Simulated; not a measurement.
One start relaxed at several levels (unnamed code in def2-TZVP; correlated levels with the program's default frozen cores; PBE unrestricted, r2SCAN unrestricted, B3LYP (VWN5) unrestricted, PBE0 unrestricted, CCSD(T) unrestricted): [ZnF]+, multiplicity 1.

```xyz
2

Zn    -0.4162    -0.4144    -0.6454
F      0.4162     0.4144     0.6454
```
Charge +1, spin multiplicity 1.

CCSD(T) started from a stationary point reached with PBE0/def2-TZVP. Bonds are judged by distance (1.2 times the sum of covalent radii, 1.32 for bridging hydrogen, 1.5 where pieces are held stiffly; atoms across a flat four-ring of two O, N, S or halogen bridges, and doubly bridged s-block atoms, are not joined).

```json
[
 {"level": "PBE", "first stationary point": "minimum", "lowering from it (kcal/mol)": "0.0", "final structure": "same bonds", "point group": "C∞v", "F–Zn bonds (Å)": "1.732", "lowest mode (cm⁻¹)": "673", "rough cost (core-s, shared machine)": "20"},
 {"level": "r2SCAN", "first stationary point": "minimum", "lowering from it (kcal/mol)": "0.0", "final structure": "same bonds", "point group": "C∞v", "F–Zn bonds (Å)": "1.712", "lowest mode (cm⁻¹)": "716", "rough cost (core-s, shared machine)": "40"},
 {"level": "B3LYP (VWN5)", "first stationary point": "minimum", "lowering from it (kcal/mol)": "0.0", "final structure": "same bonds", "point group": "C∞v", "F–Zn bonds (Å)": "1.725", "lowest mode (cm⁻¹)": "696", "rough cost (core-s, shared machine)": "30"},
 {"level": "PBE0", "first stationary point": "minimum", "lowering from it (kcal/mol)": "0.0", "final structure": "same bonds", "point group": "C∞v", "F–Zn bonds (Å)": "1.714", "lowest mode (cm⁻¹)": "716", "rough cost (core-s, shared machine)": "30"},
 {"level": "CCSD(T)", "first stationary point": "minimum", "lowering from it (kcal/mol)": "0.0", "final structure": "same bonds", "point group": "C∞v", "F–Zn bonds (Å)": "?", "lowest mode (cm⁻¹)": "?", "rough cost (core-s, shared machine)": "2000 (from a pre-relaxed start)"}
]
```

Task: Estimate the withheld CCSD(T) entries.

Result: 
- CCSD(T), F–Zn bonds (Å): 1.717
- CCSD(T), lowest mode (cm⁻¹): 712

No other multiplicity that converged ends lower.
PBE, r2SCAN, B3LYP (VWN5), PBE0: At the end point <S²> = 0.00.
CCSD(T): At the end point <S²> of the reference = 0.00.
CCSD(T): Frozen core orbitals: 6, fewer than the noble-gas cores hold.
